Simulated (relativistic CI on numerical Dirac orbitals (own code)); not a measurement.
## One change at a time: Rg37+

Base calculation: Dirac-Coulomb-Breit CI, KLI orbitals optimised for each configuration, model QED (radiative potential, 1s self-energy scaled to tabulated hydrogen-like ionisation energies up to Z = 110 and extrapolated), unscaled Slater integrals.

Configurations in the expansion (outside the closed core [Kr] 4d10 4f14): 5s²5p⁶5d⁶, 5s²5p⁶5d⁵5f, 5s²5p⁵5d⁷, 5s²5p⁶5d⁵5g, 5s²5p⁶5d⁵6s, 5s²5p⁵5d⁶5f, 5s5p⁶5d⁷, 5s²5p⁶5d⁴5f6s, 5s²5p⁶5d⁵6p, 5s²5p⁵5d⁶5g, 5s5p⁶5d⁶5f, 5s²5p⁶5d⁴6s6p, 5s²5p⁶5d⁵7s, 5s5p⁶5d⁶6s, 5p⁶5d⁷6p, 5s²5p⁶5d⁴6s², 5s²5p⁶5d³5f6s², 5s²5p⁶5d³5g6s², 5s²5p⁵5d⁴5f6s², 5p⁶5d⁸, 5p⁵5d⁹, 5p⁵5d⁸5f. Double excitations out of closed p, d and f shells are left out; levels of such configurations are missing from the list, as are those of other unlisted configurations, and high levels can miss mixing partners. These lack a partner that the ground configuration has and come out too high: 5s²5p⁵5d⁶5g.

Variants: (1) valence Slater integrals scaled by 0.9; (2) configuration mixing switched off. Shifts of the energy above 5s²5p⁶5d⁶ ³F4, in cm⁻¹, for the lowest level and the first level of each name with at least 55 % of one term (blank where a level changes its place among those of its configuration and J or its character, or is not in the variant):

```csv
Level,Base,Δ(1),Δ(2)
5s²5p⁶5d⁶ ³F4,0,0,0
5s²5p⁶5d⁶ ³P0,78919,-7565,-5880
5s²5p⁶5d⁶ ⁵D3,272942,+2289,-299
5s²5p⁶5d⁶ ³G5,297659,-337,+2386
5s²5p⁶5d⁶ ³H6,298868,-416,+3170
5s²5p⁶5d⁶ ³P1,359028,-6216,-103
5s²5p⁶5d⁶ ³F3,364608,-7059,+228
5s²5p⁶5d⁶ ⁵D2,563857,+2388,-2313
5s²5p⁶5d⁶ ⁵D0,572364,+1209,-4145
5s²5p⁶5d⁶ ³H5,592485,-363,+807
5s²5p⁶5d⁶ ¹I6,602731,-1389,+1873
5s²5p⁶5d⁶ ¹D2,715114,,-484
5s²5p⁶5d⁶ ¹S0,766808,-18069,-3387
5s²5p⁵5d⁷ ⁵G°6,1599254,+7733,-15831
5s²5p⁵5d⁷ ³P°0,1621362,+5451,-13562
```

At this charge energies of transitions that change n are usually good to better than 1 %, and those within a shell (Δn = 0) to a few per cent. Terms inside the open d or f shell come out 10 to 20 % too wide with unscaled integrals.

Ionisation energy from the two ground configurations alone: base 1306.06 eV.

LS names give the leading component of a level, which can be under half, so a name can repeat, a term be missing and a line seem to break the LS rules.

Run times: 3 timed runs behind this needed 11 s of wall time each, on one thread of Intel Xeon 6975P-C (Granite Rapids). The hosts were shared with other jobs.
